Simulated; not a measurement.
A set of 12 reactions (group exchange), with CCSD(T)/CBS values in kJ/mol:

```tsv
reaction	ΔE
`[NH2][Al]([SH])[O][SiH3]` + `CCF` → `[NH2][Al]([F])[SH]` + `CCO[SiH3]`	-22.0
`CB(N)F` + `[SiH3]/C=C\S` → `CB(F)[SiH3]` + `N/C=C\S`	192.1
`OPO` + `CC[SiH3]` → `CC[SiH2]PO` + H₂O	23.5
`[SiH3][CH2][GaH][Cl]` + `[OH][GeH]([OH])[OH]` → `[OH][Ge]([OH])([OH])[SiH3]` + `[CH3][GaH][Cl]`	-7.6
`[NH2][Al]([SH])[O][SiH3]` + `NC(O)(F)F` → `[NH2][Al]([OH])[SH]` + `NC(F)(F)O[SiH3]`	27.8
`CC[AsH]N` + CH₄ → `CC[AsH]C` + NH₃	0.7
`[O]1[AlH][SiH2]1` + `F/C(Br)=C(/F)I` → `[Br][Al]1[O][SiH2]1` + `F/C=C(/F)I`	-229.5
`BCl` + `CNC(O)S` → `CNBCl` + `OCS`	-175.5
`[NH2][Ga]([SH])[Cl]` + `F[SiH3]` → `[NH2][Ga]([SH])[SiH2]F` + HCl	106.7
`[OH][Al]([SH])[CH2]F` + CH₄ → `[CH3][Al]([OH])[CH2]F` + H₂S	115.1
`CC(C)[Te]B(O)O` + `C[SiH3]` → `C[SiH2][Te]B(O)O` + `CCC`	-90.5
`O[SiH](O)/C=C\[SiH2]Cl` + `C=C[SiH2]O` → `O[SiH2]/C=C\[SiH](O)O` + `C=C[SiH2]Cl`	-2.0
```

Gas-phase electronic energies from the program, PBE0-D4/def2-TZVP geometries. CCSD(T)/CBS is the MP2 limit (def2-TZVPP, def2-QZVPP) plus CCSD(T) − MP2 in def2-TZVPP, frozen cores. This one scheme is used for every species. Double bonds are as drawn, so ΔE can hold a change between cis and trans. DFT in def2-TZVPP. B3LYP here is the variant with VWN-RPA as its local correlation; programs differ in this. Elements past krypton have def2 core potentials. For As, Br, Ga, Ge, I, Te outer-core shells are correlated without core-valence functions, which leaves a few kJ/mol of doubt a bond. Scalar relativity is left out up to krypton. Each species was taken in one conformer, which may not be the lowest.

Q: Give the mean, mean absolute and largest difference (level minus CCSD(T)/CBS, kJ/mol) for: PBE-D4, r2SCAN-D4, PBE0-D4, B2PLYP, r2SCAN, B3LYP, HF/def2-TZVPP, MP2/def2-TZVPP, CCSD(T)/def2-TZVPP, HF/def2-QZVPP, SCS-MP2/def2-QZVPP, HF/CBS(def2), MP2/CBS(def2), CCSD/CBS(def2). (Estimate.)

A: The calculation gave: 
| level | mean | mean absolute | largest |
| --- | --- | --- | --- |
| PBE-D4 | -4.0 | 7.5 | -20.5 |
| r2SCAN-D4 | -0.5 | 3.5 | -7.0 |
| PBE0-D4 | -2.9 | 5.3 | -14.9 |
| B2PLYP | 1.0 | 3.7 | 13.0 |
| r2SCAN | -0.5 | 3.7 | -8.0 |
| B3LYP | -0.7 | 5.8 | 15.9 |
| HF/def2-TZVPP | 5.0 | 12.5 | 31.3 |
| MP2/def2-TZVPP | 2.8 | 3.2 | 10.3 |
| CCSD(T)/def2-TZVPP | 1.6 | 1.8 | 4.4 |
| HF/def2-QZVPP | 5.1 | 12.4 | 31.3 |
| SCS-MP2/def2-QZVPP | 3.3 | 3.5 | 11.3 |
| HF/CBS(def2) | 5.1 | 12.4 | 31.4 |
| MP2/CBS(def2) | 1.2 | 2.9 | 8.2 |
| CCSD/CBS(def2) | -0.1 | 1.7 | -4.5 |

The largest T1 diagnostic in the set is 0.016, for `[O]1[AlH][SiH2]1` (customary mark 0.02).

CCSD(T)/CBS is a level of theory with its own doubt, and the functionals carry their triple-zeta basis error, so these figures describe this set and don't rank the functionals.

Wall-clock times of runs on species here (2 to 16 atoms): PBE-D4/def2-TZVPP single point (46 runs), 0.2 to 6.5 s each on 2 to 4 threads, plus one NVIDIA H100 GPU for 4 of the runs; PBE0-D4/def2-TZVPP single point (46 runs), 0.2 to 5.5 s each on 2 to 4 threads, plus one NVIDIA H100 GPU for 4 of the runs; CCSD(T)/def2-QZVPP single point (7 runs), 0.95 to 13 s each on 2 threads; MP2/def2-QZVPP single point (38 runs), 4.5 to 56 s each on 2 to 4 threads, plus one NVIDIA H100 GPU for 5 of the runs; CCSD(T)/def2-TZVPP single point (46 runs), 0.25 s to 11 min each on 2 to 4 threads, plus one NVIDIA H100 GPU for 6 of the runs; PBE0-D4/def2-TZVP vibrational analysis (38 runs), 0.8 s to 4 min each on 2 to 4 threads, plus one NVIDIA H100 GPU for one of the runs. They ran on various AMD EPYC, Arm Neoverse and Intel Xeon processors (where recorded). Some hosts and some GPUs were shared, and the program was a development build.
